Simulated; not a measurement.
`B[CH]([SiH3])[ZnH]` at its PBE0-D4/def2-TZVP geometry, where that method's forces vanish. Charge 0, multiplicity 1.

| atom | x (Å) | y (Å) | z (Å) |
| --- | --- | --- | --- |
| B1 | 0.838 | -1.282 | 0.523 |
| C2 | 0.634 | 0.089 | -0.076 |
| Si3 | -0.660 | 1.205 | 0.673 |
| Zn4 | -0.203 | -0.542 | -1.761 |
| H5 | -0.087 | -1.873 | 1.018 |
| H6 | 1.898 | -1.843 | 0.465 |
| H7 | 1.537 | 0.616 | -0.402 |
| H8 | -1.045 | 2.321 | -0.240 |
| H9 | -0.177 | 1.825 | 1.936 |
| H10 | -1.888 | 0.416 | 0.964 |
| H11 | -0.847 | -0.934 | -3.100 |

(1) For each bond, give half the difference of the two atoms' forces along it (eV/Å; positive pushes the atoms apart) under PBE-D4, r2SCAN-D4, B3LYP-D4, ωB97M-V in def2-TZVPP. (Estimate.)

Results:

(1) The program gave:
```csv
bond,length (Å),PBE-D4,r2SCAN-D4,B3LYP-D4,ωB97M-V
B1–C2,1.510,0.03,0.07,0.08,0.09
B1–H5,1.204,0.03,-0.04,-0.10,-0.08
B1–H6,1.201,0.04,-0.05,-0.12,-0.11
C2–Si3,1.866,0.06,0.04,0.12,0.07
C2–Zn4,1.984,0.04,-0.01,0.19,0.08
C2–H7,1.095,0.10,0.00,-0.08,-0.07
Si3–H8,1.493,0.03,-0.04,-0.09,-0.09
Si3–H9,1.488,0.09,0.00,-0.10,-0.14
Si3–H10,1.489,0.05,-0.03,-0.07,-0.09
Zn4–H11,1.536,-0.07,-0.16,-0.18,-0.16
```

B3LYP here is the variant with VWN-RPA as its local correlation; programs differ in this.

Wall-clock times of runs on this molecule (11 atoms): PBE-D4/def2-TZVPP single point, 2.7 s; PBE0-D4/def2-TZVPP single point, 3.4 s; B3LYP-D4/def2-TZVPP single point, 5.5 s; r2SCAN-D4/def2-TZVPP single point, 5.5 s; wB97M-V/def2-TZVPP single point, 12 s; PBE0-D4/def2-TZVP relaxation, 39 s. They ran on 4 threads of Arm Neoverse V2. The hosts were shared with other jobs. The program was a development build.
